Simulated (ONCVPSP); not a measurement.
Fe: ONCV pseudisation with PBE, scalar-relativistic reference atom.

The input file (ONCVPSP 4.0.1):

```
# ATOM AND REFERENCE CONFIGURATION
# atsym  z   nc   nv     iexc    psfile
  Fe 26.00    5    2        4      upf
#
#   n    l    f
    1    0    2.00
    2    0    2.00
    2    1    6.00
    3    0    2.00
    3    1    6.00
    3    2    6.00
    4    0    1.00
#
# PSEUDOPOTENTIAL AND OPTIMIZATION
# lmax
    2
#
#   l,   rc,      ep,       ncon, nbas, qcut
    0    2.15    0.00    4    9    2.40
    1    1.70    0.43    3    6    5.00
    2    1.05    0.00    3    8   13.70
#
# LOCAL POTENTIAL
# lloc, lpopt,  rc(5),   dvloc0
    4    4    0.80   -1.00
#
# VANDERBILT-KLEINMAN-BYLANDER PROJECTORs
# l, nproj, debl
    0    1    1.80
    1    2    1.40
    2    2    1.40
#
# MODEL CORE CHARGE
# icmod, fcfact, rcfact
    0    0.00    0.00
#
# LOG DERIVATIVE ANALYSIS
# epsh1, epsh2, depsh
   -2.00    5.00    0.02
#
# OUTPUT GRID
# rlmax, drl
    6.00    0.01
#
# TEST CONFIGURATIONS
# ncnf
    4
# nvcnf
#   n    l    f
    2
    3    2    6.00
    4    0    2.00
#
    2
    3    2    6.00
    4    0    0.00
#
    2
    3    2    5.00
    4    0    0.00
#
    3
    3    2    6.00
    4    0    1.00
    4    1    1.00
#
```

Command:

```bash
oncvpsp.x < Fe.dat > Fe.out
```

The program printed (shortened: citation, most of the input echo, consistency checks and plot data are left out):

```
ONCVPSP  (Optimized Norm-Conservinng Vanderbilt PSeudopotential)
scalar-relativistic version 4.0.1

#   n    l    f        energy (Ha)
    1    0    2.00    -2.5752144E+02
    2    0    2.00    -3.0433096E+01
    2    1    6.00    -2.5976995E+01
    3    0    2.00    -3.7684137E+00
    3    1    6.00    -2.5203534E+00
    3    2    6.00    -5.8637748E-01
    4    0    1.00    -4.5307640E-01

Reference configufation results
  iterations    27
  all-electron total energy (Ha)   -1.27212896D+03

Begin loop to  construct optimized pseudo wave functions
and semi-local pseudopoentials for all angular momenta

Calculating optimized projector #   1

 for l=   0

    Fraction of norm inside rc  0.311197
    Optimizing pswf for qcut=   2.40 a_B^-1,  ecut=   2.89 Ha
    Residual kinetic energy error=  6.91D-03 Ha

    Energy error per electron        Cutoff
         Ha          eV             Ha
         0.01000     0.27211        2.55
         0.00100     0.02721       13.15
         0.00010     0.00272       46.19
         0.00001     0.00027       53.55

   Wellstate for l =  1  n =  5
     eigenvalue =   0.4300
     asymptotic potential =   0.9300
     half-point radius =  4.9622

   Wellstate for l =  1  n =  6
     eigenvalue =   1.8300
     asymptotic potential =   2.3300
     half-point radius =  4.2034

Calculating optimized projector #   1

 for l=   1

    Fraction of norm inside rc  0.077966
    Optimizing pswf for qcut=   5.00 a_B^-1,  ecut=  12.50 Ha
    Residual kinetic energy error=  8.46D-04 Ha

    Energy error per electron        Cutoff
         Ha          eV             Ha
         0.01000     0.27211        2.02
         0.00100     0.02721       11.88
         0.00010     0.00272       42.18
         0.00001     0.00027       98.52

Calculating optimized projector #   2

 for l=   1

    Fraction of norm inside rc  0.095160
    Optimizing pswf for qcut=   5.00 a_B^-1,  ecut=  12.50 Ha
    Residual kinetic energy error=  5.95D-03 Ha

    Energy error per electron        Cutoff
         Ha          eV             Ha
         0.01000     0.27211       10.50
         0.00100     0.02721       35.90
         0.00010     0.00272       73.73

   Wellstate for l =  2  n =  4
     eigenvalue =   0.8136
     asymptotic potential =   1.3136
     half-point radius =  2.6178

Calculating optimized projector #   1

 for l=   2

    Fraction of norm inside rc  0.562498
    Optimizing pswf for qcut=  13.71 a_B^-1,  ecut=  94.05 Ha
    Residual kinetic energy error=  5.66D-06 Ha

    Energy error per electron        Cutoff
         Ha          eV             Ha
         0.01000     0.27211       61.14
         0.00100     0.02721       73.50
         0.00010     0.00272       83.23
         0.00001     0.00027       91.23

Calculating optimized projector #   2

 for l=   2

    Fraction of norm inside rc  0.110389
    Optimizing pswf for qcut=  13.71 a_B^-1,  ecut=  94.05 Ha
    Residual kinetic energy error=  3.83D-06 Ha

    Energy error per electron        Cutoff
         Ha          eV             Ha
         0.01000     0.27211       56.72
         0.00100     0.02721       71.09
         0.00010     0.00272       81.98
         0.00001     0.00027       90.47

Construct Vanderbilt / Kleinmman-Bylander projectors

B matrix Hermiticity error, ll=   1
   1   2    4.4395E-05

  Orthonormal projector coefficients -1.7831E+01  3.6905E+00

B matrix Hermiticity error, ll=   2
   1   2    1.6305E-04

  Orthonormal projector coefficients -1.0622E+01 -2.2611E+00

Pseudoatom total energy  -20.494521

Diagnostic tests using Vanderbilt-Kleinman-Bylander pseudopotentials
  1 or more projectors used as specified by nproj input data

   l    rcore       rmatch      e in        delta e   norm test  slope test

   0   2.1600867   2.2256716  -0.4530764  -0.0000007   1.0000005   0.9999632

   1   1.7004033   1.7520313   0.4300000  -0.0004641   0.9985827   0.9985827
run_diag: lschvkbbe ERROR   2   2   1  60  1.83000001E+00  1.59700001E+00
   1   1.7004033   1.7520313   1.8300000  -0.2330000   0.1060476   0.1509626

   2   1.0536915   1.0856839  -0.5863775  -0.0000385   1.0000945   1.0000102
   2   1.0536915   1.0856839   0.8136225  -0.0000268   1.0002703   1.0002703

 Testing for bound ghosts
   n   l    E NL Schr. Eq   E Basis Diag.   E Cutoff

       0                       -6.018534     55.80  WARNING - GHOST(-)
   1   0       -0.453077       -0.449379     55.80

       1                       -2.904641     52.43  WARNING - GHOST(-)
       1                       -0.204553     52.43  WARNING - GHOST(-)

   3   2       -0.586416       -0.565882    309.84

 Testing for highly-localized positive-energy ghosts
       l    <radius>/rc     E Basis Diag.   E Cutoff

       1        0.280871        0.266256     52.43  WARNING - GHOST(+)

Test configuration 0

   n   l     f        eae           eps        diff
   1   0  2.0000 -257.52143923
   2   0  2.0000  -30.43309633
   2   1  6.0000  -25.97699549
   3   0  2.0000   -3.76841372
   3   1  6.0000   -2.52035344
   3   2  6.0000   -0.58637748   -0.58641594   -3.85D-05
   4   0  1.0000   -0.45307640   -0.45307711   -7.06D-07

    Total energies and differences
      AE_ref= -1.27212896D+03  AE_tst= -1.27212896D+03  dif=  0.00D+00
      PS_ref= -2.04945207D+01  PS_tst= -2.04945207D+01  dif=  6.04D-14
      PSP excitation error= -6.04D-14

Test configuration 1

   n   l     f        eae           eps        diff
   1   0  2.0000 -257.20572988
   2   0  2.0000  -30.12438750
   2   1  6.0000  -25.66770032
   3   0  2.0000   -3.45509099
   3   1  6.0000   -2.20653441
   3   2  6.0000   -0.27580115   -0.27786463   -2.06D-03
   4   0  2.0000   -0.19448241   -0.19512051   -6.38D-04

    Total energies and differences
      AE_ref= -1.27212896D+03  AE_tst= -1.27244976D+03  dif= -3.21D-01
      PS_ref= -2.04945207D+01  PS_tst= -2.08158569D+01  dif= -3.21D-01
      PSP excitation error=  5.38D-04

Test configuration 2

   n   l     f        eae           eps        diff
   1   0  2.0000 -257.89188151
   2   0  2.0000  -30.79313517
   2   1  6.0000  -26.33789794
   3   0  2.0000   -4.13325749
   3   1  6.0000   -2.88533696
   3   2  6.0000   -0.94508788   -0.93987407    5.21D-03

    Total energies and differences
      AE_ref= -1.27212896D+03  AE_tst= -1.27153351D+03  dif=  5.95D-01
      PS_ref= -2.04945207D+01  PS_tst= -1.99010065D+01  dif=  5.94D-01
      PSP excitation error=  1.94D-03

Test configuration 3

   n   l     f        eae           eps        diff
   1   0  2.0000 -258.60395753
   2   0  2.0000  -31.52836909
   2   1  6.0000  -27.07108001
   3   0  2.0000   -4.82036848
   3   1  6.0000   -3.56325652
   3   2  5.0000   -1.58812892   -1.59460568   -6.48D-03

    Total energies and differences
      AE_ref= -1.27212896D+03  AE_tst= -1.27027584D+03  dif=  1.85D+00
      PS_ref= -2.04945207D+01  PS_tst= -1.86439449D+01  dif=  1.85D+00
      PSP excitation error=  2.55D-03

Test configuration 4

psatom: WARNING lschvkbb convergence error n,l,iter=   2   1   2
ea(ii),et,emin,emax -2.696948E-01 -2.966642E-01 -2.966642E-01 -2.966642E-01
run_config: WARNING for fully non-local PS atom, stg. 2
 WARNING no output for configuration 5
```

Note: ghosts flagged at negative energy: s at -163.8 eV, p at -79.0 eV (a further GHOST(-) flag falls on a real empty level of the atom); GHOST(+) flagged for p at 7.2 eV. A true bound ghost makes a file unfit for plane-wave use.

The run took about 2.3 s on one core of a shared server CPU.
